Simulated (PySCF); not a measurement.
**Calibrating a computed proton affinity (−ΔH)**

Level of theory: ωB97X-D3(BJ)/def2-TZVP single points in PySCF, grid level 2; every species was optimised with PBE0-D3(BJ)/def2-SVP. ωB97X-D3(BJ) is ωB97X-V with D3(BJ) in place of VV10. Thermal corrections: PBE0-D3(BJ)/def2-SVP frequencies, unscaled, ideal gas at 298.15 K and 1 bar, quasi-RRHO entropy.

| molecule | computed / kJ/mol | measured / kJ/mol |
| --- | --- | --- |
| acetylene, `C#C` (C2H2) | 655 | 641 |
| trifluoromethanesulfonic acid, `O=S(=O)(O)C(F)(F)F` (CHF3O3S) | 696 | 699 |
| 2,2-difluoroethanol, `OCC(F)F` (C2H4F2O) | 738 | 727 |
| cyclobutene, `C1=CCC1` (C4H6) | 765 | 784 |
| allene, `C=C=C` (C3H4) | 785 | ? |
| `CC1=CCC1` (C5H8) | 836 | 842 |
| 2-methyl-2-butene, `CC=C(C)C` (C5H10) | 840 | 809 |
| 3-fluoroaniline, `Nc1cccc(F)c1` (C6H6FN) | 891 | 867 |

Question: Fit a straight line to the complete rows and predict the measured value of allene, `C=C=C` (C3H4).

Answer: measured = 42.5 + 0.9356·computed (7 points, rms 16 kJ/mol, correlation 0.978). At 785 this gives 777 kJ/mol; the measured value is 775 kJ/mol, so the fit is off by 2.

Measured values: NIST Chemistry WebBook, evaluated or the median of agreeing entries.

2-methyl-2-butene: the gap is larger than usual, and may come from another state, site, conformer or species, from the functional or basis, or from an outlying measurement.

(allene) Hardware: 1 thread of Arm Neoverse V1, shared with other jobs. Command: `OMP_NUM_THREADS=1 python redox_run.py task.json out`. Structures, frequencies and single points: 120 s.
